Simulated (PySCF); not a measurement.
Isomers of C6H10FO (doublet state), one GFN2-xTB conformer each. Single-point energies are computed at B3LYP/pcH-1 (PySCF, gas phase, no added dispersion term), electronic only. GFN2-xTB treats the open shell by occupation alone, and not every SCF solution was tested for stability.

```
                  SMILES  GFN2-xTB relative energy (kJ/mol)
     CO[C@@H](F)[C]1CCC1                                0.0
 [CH2]C[C@@H]1CO[C@H]1CF                               52.5
     C=C[C@@H](F)CO[CH]C                               65.6
CO[C@H](F)[C@@H]1[CH]CC1                               16.7
```

Conformers: `[CH3:1][O:2][C@@H:3]([F:4])[C:5]1[CH2:6][CH2:7][CH2:8]1` (doublet state) with C1–O2–C3–F4 65°, O2–C3–C5–C6 161°; `[CH2:1][CH2:2][C@@H:3]1[CH2:4][O:5][C@H:6]1[CH2:7][F:8]` (doublet state) with H–C1–C2–C3 -41° and 143°, C1–C2–C3–C4 -77°, O5–C6–C7–F8 -178°; `[CH2:1]=[CH:2][C@@H:3]([F:4])[CH2:5][O:6][CH:7][CH3:8]` (doublet state) with C1–C2–C3–F4 152°, C2–C3–C5–O6 164°, C3–C5–O6–C7 -71°, C5–O6–C7–C8 175°; `[CH3:1][O:2][C@H:3]([F:4])[C@@H:5]1[CH:6][CH2:7][CH2:8]1` (doublet state) with C1–O2–C3–F4 -68°, O2–C3–C5–C6 -76°.

Q: What does B3LYP/pcH-1 give for the same structures?

A: 
```json
{"SMILES": "C=C[C@@H](F)CO[CH]C", "B3LYP/pcH-1 E (Eh)": "-409.65914", "B3LYP/pcH-1 (kJ/mol)": "0.0", "GFN2-xTB (kJ/mol)": "65.6", "point group": "C1"}
{"SMILES": "CO[C@@H](F)[C]1CCC1", "B3LYP/pcH-1 E (Eh)": "-409.65906", "B3LYP/pcH-1 (kJ/mol)": "0.2", "GFN2-xTB (kJ/mol)": "0.0", "point group": "C1"}
{"SMILES": "CO[C@H](F)[C@@H]1[CH]CC1", "B3LYP/pcH-1 E (Eh)": "-409.65570", "B3LYP/pcH-1 (kJ/mol)": "9.0", "GFN2-xTB (kJ/mol)": "16.7", "point group": "C1"}
{"SMILES": "[CH2]C[C@@H]1CO[C@H]1CF", "B3LYP/pcH-1 E (Eh)": "-409.64496", "B3LYP/pcH-1 (kJ/mol)": "37.2", "GFN2-xTB (kJ/mol)": "52.5", "point group": "C1"}
```

GFN2-xTB puts CO[C@@H](F)[C]1CCC1 lowest instead; measured from each level's own lowest isomer, the values differ by up to 65.6 kJ/mol (C=C[C@@H](F)CO[CH]C: 65.6 against 0.0). As drawn, the highest has a four-membered ring, which the lowest lacks. Neighbours under 21 kJ/mol apart (C=C[C@@H](F)CO[CH]C and CO[C@@H](F)[C]1CCC1; CO[C@@H](F)[C]1CCC1 and CO[C@H](F)[C@@H]1[CH]CC1) can change places with a better method, another conformer or zero-point energy.

Q: As an exercise, what shares would exp(−E/RT) give at 500 K from these electronic energies alone (no entropy, no degeneracies)?

A: RT = 4.157 kJ/mol: C=C[C@@H](F)CO[CH]C 48.4 %, CO[C@@H](F)[C]1CCC1 46.0 %, CO[C@H](F)[C@@H]1[CH]CC1 5.5 %, [CH2]C[C@@H]1CO[C@H]1CF under 0.1 %.

Run times: 4 timed runs behind this (inputs of 18 atoms) took 1.9 to 3.2 min of wall time each, on one thread of various Arm Neoverse and Intel Xeon processors (where recorded). Some hosts were shared with other jobs.
